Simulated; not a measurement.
The numbers below are computed, except where a source is named.
All-electron atom: Og in [Rn] 5f14 6d10 7s2 7p6 (a chosen configuration; the ground configuration is not known).

Code: a radial shooting solver on a logarithmic mesh with Libxc functionals. Model: Dirac Kohn-Sham, exchange-only PBE, spin-unpolarised, spherical densities, finite nucleus; Fermi nuclear charge, rms radius 6.14 fm (estimated from 0.836 A^(1/3) + 0.57 fm).

Energy parts (eV):
part                   energy
total             -1492125.94
kinetic            2280789.50
electron-nucleus  -4271249.19
Hartree             519496.70
exchange            -21162.95

Orbitals (lengths in bohr, moments of r in powers of bohr; r(90%) holds 90 % of the orbital's charge):
orbital	occ.	eigenvalue (eV)	r(90%)	<r^4>	small-component weight
1s1/2	2	-221553.7	0.0171	4.395e-08	2.36e-01
2s1/2	2	-46271.73	0.0590	5.037e-06	5.92e-02
2p1/2	2	-45389.29	0.0489	2.486e-06	6.05e-02
2p3/2	4	-30614.38	0.0685	9.222e-06	4.34e-02
3s1/2	2	-12564.47	0.145	0.0001849	2.09e-02
3p1/2	2	-12071.61	0.137	0.0001448	2.11e-02
3p3/2	4	-8465.411	0.172	0.0003707	1.60e-02
3d3/2	4	-7632.841	0.152	0.0002201	1.60e-02
3d5/2	6	-7063.128	0.161	0.0002753	1.50e-02
4s1/2	2	-3697.020	0.299	0.003454	8.26e-03
4p1/2	2	-3441.276	0.295	0.003246	8.24e-03
4p3/2	4	-2395.365	0.359	0.007204	6.28e-03
4d3/2	4	-1985.161	0.354	0.006681	6.04e-03
4d5/2	6	-1827.343	0.370	0.008001	5.66e-03
4f5/2	6	-1291.508	0.350	0.006263	5.30e-03
4f7/2	8	-1244.277	0.357	0.006806	5.15e-03
5s1/2	2	-1020.280	0.574	0.04805	3.23e-03
5p1/2	2	-900.4313	0.583	0.05088	3.14e-03
5p3/2	4	-589.0337	0.706	0.1100	2.33e-03
5d3/2	4	-411.3144	0.750	0.1379	2.08e-03
5d5/2	6	-369.1900	0.785	0.1656	1.93e-03
5f5/2	6	-155.8656	0.902	0.2853	1.51e-03
5f7/2	8	-146.0747	0.922	0.3130	1.45e-03
6s1/2	2	-217.0320	1.13	0.7223	1.06e-03
6p1/2	2	-169.8675	1.19	0.8924	9.65e-04
6p3/2	4	-95.4796	1.49	2.193	6.40e-04
6d3/2	4	-38.1121	1.83	4.980	4.45e-04
6d5/2	6	-31.1713	1.96	6.508	3.94e-04
7s1/2	2	-26.0211	2.58	19.66	2.25e-04
7p1/2	2	-13.7001	3.06	38.58	1.65e-04
7p3/2	4	-4.7066	4.60	198.2	7.35e-05

The highest occupied level is 7p3/2 at -4.707 eV. The electron density at the nucleus is 6.103e+07 e/bohr^3. The density falls to 0.001 e/bohr^3 at r = 4.93 bohr.

Time and hardware: the run behind this took 0.27 s of wall time on one thread (processor not recorded).
